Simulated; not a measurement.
Relaxation path of Cl2H2O2Si2 (intended: SMILES Cl[Si@H]1O[Si@H](Cl)O1) (positions of Cl5 and O6 exchanged). Level of theory: PBE0/def2-TZVP, restricted as run.

```xyz
8

Cl     2.4332     1.0165    -1.2045
Si     1.0493     0.4944     0.2787
O     -0.5077     1.1219    -0.0788
Si    -1.0493    -0.4944    -0.2787
Cl     0.5077    -1.1219     0.0788
O     -2.4332    -1.0165     1.2045
H      1.4705     0.7818     1.6581
H     -1.4705    -0.7818    -1.6581
```
Charge 0, spin multiplicity 1.

Energy above the end point at the optimiser's evaluations (trial steps that it rejected included):

(evaluation, kcal/mol): (1, 245.27); (3, 31.28); (4, 12.99); (6, 6.65); (8, 3.48); (10, 1.94); (11, 1.68); (13, 0.97); (15, 0.75); (17, 0.24); (18, 0.50); (20, 0.14); (22, 0.01); (23, 0.01); (25, 0.01); (27, 0.01); (29, 0.00); (30, 0.00); (32, 0.00); (34, 0.00); (35, 0.00); (37, 0.00); (39, 0.00); (41, 0.00); (42, 0.00); (44, 0.00); (46, 0.00); (48, 0.00); (49, 0.00); (51, 0.00)

Distances along the way (Å):

| evaluation | Si2–O6 | Si4–Cl5 | Si2–Cl5 |
|---|---|---|---|
| 1 | 3.91 | 1.72 | 1.72 |
| 11 | 4.25 | 3.86 | 2.04 |
| 21 | 3.89 | 4.32 | 2.03 |
| 31 | 3.85 | 4.28 | 2.03 |
| 41 | 3.85 | 4.23 | 2.03 |
| 51 | 3.85 | 4.20 | 2.03 |

Outcome: it rearranges, SMILES O=[SiH]O[SiH](Cl)Cl; very flat minimum (lowest mode 11 cm⁻¹; its symmetry is not resolved) (C1). Another start of this set ends 41.6 kcal/mol lower at this level (the intended structure, SMILES Cl[Si@H]1O[Si@H](Cl)O1; C2h).
